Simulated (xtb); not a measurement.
xtb input:

```bash
xtb mol.xyz --gfn 2 --sp --chrg 0 --uhf 2
```
mol.xyz:
```
10

C     -1.52379418     0.06130286     0.07646245
C     -0.32880716    -0.32837335    -0.77946214
C      1.00775955    -0.07716829    -0.13590950
O      1.16751738     0.39077004     0.96138732
H     -1.52549417    -0.49086208     1.01625237
H     -1.49533263     1.12247111     0.32386088
H     -2.45717114    -0.14613921    -0.44755506
H     -0.32357628     0.20529229    -1.73836024
H     -0.35341482    -1.39076380    -1.05338353
H      1.88390076    -0.36072591    -0.75845780
```

**Question.** Which total energy does the run end on?

**Answer.** -13.36407 Eh (GFN2-xTB).
